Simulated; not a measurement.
Cm+, 95 electrons, occupied as [Rn] 5f8 7s1 (not the ground configuration). All-electron calculation, Dirac Kohn-Sham, PBEsol, spin-unpolarised, spherical densities, point nucleus; open shells fill j = l - 1/2 first. Program: a radial shooting solver on a logarithmic mesh with Libxc functionals.

Normalised radial functions P(r) = r R(r) (large component), r in bohr:

```
   r/bohr * 5d5/2, o 6p3/2 (the largest magnitude, 1.28, reaches the edge; | marks zero, & curves that meet)
0.0009876                             &
 0.001596                             &
 0.002579                             &
 0.004135                             &
 0.006682                             *o
   0.0108                             * o
  0.01731                             |* o
  0.02798                             |  &
  0.04486                             | o   *
  0.07249                           o |          *
   0.1172                         o   |      *
   0.1878                     *       |  o
   0.3035                *            |    o
   0.4905                     o       |            *
   0.7864                          o  |                          *
    1.271                             |           *   o
    2.038                             | *            o
    3.293                             *    o
    5.321                             &
    8.531                             &
```

5d5/2: eigenvalue -117.22 eV, 2 radial nodes at r = 0.150, 0.404 bohr, <r> = 0.820 bohr, 90 % of the charge inside 1.19 bohr. 6p3/2: eigenvalue -27.031 eV, 4 radial nodes at r = 0.0591, 0.165, 0.377, 0.847 bohr, <r> = 1.79 bohr, 90 % of the charge inside 2.61 bohr.

Time and hardware: the run behind this took 0.32 s of wall time on one thread (processor not recorded).
